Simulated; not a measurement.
Values are calculated unless marked as measured or tabulated.
Pa+, 90 electrons, occupied as [Rn] 5f1 6d1 7s2 (not the ground configuration). Level of theory: scalar-relativistic Kohn-Sham, PBE, spin-unpolarised, spherical densities, point nucleus (a radial shooting solver on a logarithmic mesh with Libxc functionals).

Local quantities along the radius. ELF = 1/(1 + alpha^2) is the electron localisation function; alpha = (tau - tau_W)/tau_unif compares the Pauli kinetic energy density with that of the uniform gas; 4 pi r^2 rho is in e/bohr; r v_xc is r times the local exchange-correlation potential (hartree bohr); s = |grad rho|/(2 (3 pi^2)^(1/3) rho^(4/3)) is the reduced gradient. tau is taken from the large components.

r (bohr)	ELF	alpha	4 pi r^2 rho	r v_xc	s
0.001216	0.999	0.02289	27.10	-0.1813	0.8594
0.001661	0.999	0.02743	39.74	-0.2121	0.7591
0.002288	0.999	0.03494	57.03	-0.2525	0.6913
0.003125	0.998	0.04751	77.75	-0.2999	0.6551
0.004269	0.995	0.07081	100.2	-0.3532	0.6461
0.00588	0.986	0.1202	120.3	-0.4097	0.6643
0.008032	0.949	0.2313	130.5	-0.4597	0.7050
0.01106	0.792	0.5124	127.5	-0.4982	0.7448
0.01511	0.467	1.069	117.3	-0.5225	0.6906
0.02081	0.339	1.397	118.8	-0.5611	0.4494
0.02843	0.541	0.9210	145.6	-0.6926	0.2836
0.03915	0.739	0.5942	176.1	-0.8419	0.3427
0.05349	0.631	0.7640	166.9	-0.9005	0.4642
0.07366	0.354	1.351	141.1	-0.9018	0.3678
0.1006	0.554	0.8975	160.5	-1.097	0.2042
0.1386	0.692	0.6679	161.6	-1.243	0.3733
0.1893	0.335	1.410	109.6	-1.137	0.4099
0.2587	0.539	0.9245	115.4	-1.356	0.1539
0.3562	0.698	0.6571	107.4	-1.501	0.3864
0.4866	0.350	1.363	53.55	-1.256	0.5354
0.6701	0.552	0.9010	37.76	-1.315	0.3262
0.9155	0.568	0.8721	25.05	-1.283	0.5478
1.261	0.370	1.305	12.51	-1.119	0.5594
1.722	0.587	0.8381	7.602	-1.117	0.6250
2.372	0.359	1.335	3.355	-0.9432	0.9313
3.24	0.295	1.548	1.450	-0.8282	0.9938
4.463	0.584	0.8446	0.5546	-0.6874	1.679
6.097	0.451	1.103	0.09799	-0.4864	4.119
8.396	0.037	5.087	0.004830	-0.2548	15.11

On this mesh the ELF has minima near r = 0.021, 0.074, 0.19, 0.57, 1.3, 2.8 bohr, which separate the shells, and maxima near 0.039 (0.74), 0.14 (0.69), 0.30 (0.70), 0.79 (0.65), 1.7 (0.59), 5.2 (0.59).

The run behind this needed 0.28 s (wall time) on one thread of Arm Neoverse N1. The host was shared with other jobs.
